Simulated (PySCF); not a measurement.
# 19F chemical shifts

Computational details: structure optimised with GFN2-xTB, σ from GIAO-PBE0/pcSseg-1, in PySCF 2.14.0 with density-fitted response routines (averaged over atoms made equivalent by symmetry, fast rotation or ring inversion, one computed conformer, relativity neglected, no solvent model).

Shieldings were converted by a linear fit to measured shifts: 19F (scatter 6.0 ppm rms, 7.0 ppm with the 5 outliers that the fit left out vs CFCl3, solution or neat liquid, with a term for F on sp3 carbon). Occasional misses reach two or three times the rms, and more in compound classes unlike the fitted ones.

Q: Give the 19F shifts of `C=CCCC(F)(F)F`, `FC(F)(F)CC1CC1`, `C/C(=C\C(F)F)CF`.

A: 
```
                                             compound                         environment  δ (ppm)
                                        C=CCCC(F)(F)F        fluorine of a CF3 group (×3)    -71.5
                                       FC(F)(F)CC1CC1        fluorine of a CF3 group (×3)    -70.3
[CH3:1]/[C:2](=[CH:3]\[CH:4]([F:5])[F:6])[CH2:7][F:8]  F5/6: fluorine of a CF2 group (×2)   -113.5
[CH3:1]/[C:2](=[CH:3]\[CH:4]([F:5])[F:6])[CH2:7][F:8]       F8: fluorine on an sp3 carbon   -219.5
```

Q: Order these by 19F shift, lowest first.
A. CC/C(=C\CN)CCF
B. C=CCCC(F)(F)F
C. C#C[C@@H]1CS[C@H](F)C1=O

A: A (-212.6 ppm, fluorine on an sp3 carbon), C (-159.9 ppm, fluorine on an sp3 carbon), B (-71.5 ppm, fluorine of a CF3 group).

Time and hardware: 6 timed runs behind this (PBE0/pcSseg-1 NMR shielding; inputs of 14 to 23 atoms) took 13 s to 2.1 min of wall time each (median 32 s), on one thread of Arm Neoverse V1 or Intel Xeon at 2.5 GHz (where recorded). Some hosts were shared, so the times are rough.
